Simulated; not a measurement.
Program: an electronic-structure code.

Input file:

```yaml
crystal:
  periodic: [false, false, false]
  atoms:
    - { symbol: Si, position_ang: [-1.383794, -0.968009, -0.107382] }
    - { symbol: C, position_ang: [0.299346, -0.151274, -0.112842] }
    - { symbol: Cl, position_ang: [1.597299, -1.135686, -0.747365] }
    - { symbol: C, position_ang: [0.541026, 1.09785, 0.328306] }
    - { symbol: S, position_ang: [2.037996, 1.97692, 0.38336] }
    - { symbol: H, position_ang: [-2.360326, 0.011624, 0.456539] }
    - { symbol: H, position_ang: [-1.780317, -1.343212, -1.496791] }
    - { symbol: H, position_ang: [-1.357119, -2.203158, 0.730685] }
    - { symbol: H, position_ang: [-0.303955, 1.676253, 0.71654] }
    - { symbol: H, position_ang: [2.792845, 0.987491, -0.14815] }
basis:
  gaussian: { orbitals: def2-SVP }
hamiltonian:
  xc: pbe0
  dispersion: d4
neb:
  order_check: false
  images: 5
  f_tol: 0.05
  max_iterations: 8
  final_atoms:
    - { symbol: Si, position_ang: [-1.53879233, -1.17968185, -0.20808374] }
    - { symbol: C, position_ang: [0.03907182, -0.16836075, -0.18644177] }
    - { symbol: Cl, position_ang: [1.48105168, -1.1324174, -0.68881805] }
    - { symbol: C, position_ang: [0.05890508, 1.11799076, 0.17332886] }
    - { symbol: S, position_ang: [1.57636076, 1.96237602, 0.04019445] }
    - { symbol: H, position_ang: [-2.6705611, -0.34488717, 0.28535636] }
    - { symbol: H, position_ang: [-1.82238184, -1.64961987, -1.59884552] }
    - { symbol: H, position_ang: [-1.37468392, -2.38497465, 0.66136245] }
    - { symbol: H, position_ang: [1.64479372, 2.56295989, 1.25284634] }
    - { symbol: H, position_ang: [2.68923713, 1.16541401, 0.27200062] }
  initial_path: idpp
  optimiser: quickmin
```

Command:

```bash
$ dft run input.yaml --threads 2 --pin off --max-ram 3072MiB --backend cpu --events-out ev --progress --plain --runs-dir out
```

Task: Does this input run?

Result: The program refused the input.

```
Error: YAML parse error: error: line 36 column 14: unknown variant `quickmin`, expected one of quadratic_models, fire, lbfgs
  --> <input>:36:14
   |
34 |     - { symbol: H, position_ang: [2.68923713, 1.16541401, 0.27200062] }
35 |   initial_path: idpp
36 |   optimiser: quickmin
   |              ^ unknown variant `quickmin`, expected one of quadratic_models, fire, lbfgs
```

Run time: the PBE0-D4/def2-SVP path search behind this (10 atoms in its input) lasted 0.03 s of wall time on 2 threads of Arm Neoverse V2. The host was shared, and the program was a development build.
